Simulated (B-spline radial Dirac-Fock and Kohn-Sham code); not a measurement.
## Auger decay of the 2p1/2 hole in Th⁵⁺

System: Th⁵⁺, 1s2 2s2 2p6 3s2 3p6 3d10 4s2 4p6 4d10 4f14 5s2 5p6 5d10 6s2 6p5.

Calculated with a radial B-spline solver, using independent-particle radiative and Coulomb Auger rates from relativistic LDA hole-state orbitals, with Dirac-Fock energies. Kinetic energies are configuration averages from the vacuum level; the two-hole energies are estimated from single-hole states.

```csv
transition,kinetic energy (eV),width (meV),share (%)
L2-L3N2,2096.2,241,6.1
L2-L3N3,2306.7,55.0,1.4
L2-L3N4,2559.8,275,7.0
L2-L3N5,2600.3,68.7,1.7
L2-L3O2,3068.3,51.9,1.3
L2-L3O4,3214.9,50.8,1.3
L2-M1M2,9521.0,134,3.4
L2-M2M2,9853.5,131,3.3
L2-M2M3,10652.5,335,8.5
L2-M2M4,11213.5,155,3.9
L2-M2M5,11362.5,231,5.9
L2-M3M4,11994.1,187,4.8
L2-M4M4,12544.4,137,3.5
L2-M4M5,12702.9,560,14.2
L2-M2N2,13567.9,55.9,1.4
L2-M2N3,13773.0,83.6,2.1
L2-M2N4,14027.5,37.1,0.9
L2-M2N5,14065.9,55.4,1.4
L2-M3N2,14349.7,56.5,1.4
L2-M3N4,14811.8,37.4,0.9
L2-M4N3,15117.6,43.5,1.1
L2-M4N4,15373.0,54.6,1.4
L2-M4N5,15410.0,123,3.1
L2-M5N4,15530.0,90.1,2.3
```

The listed channels hold 83 % of the non-radiative rate. Summed by principal shells, of 3.93 eV in all: LMM 49.7 %, LMN 21.3 %, LLN 17.6 %, LMO 4.1 %, LLO 3.4 %, LNN 2.2 %.
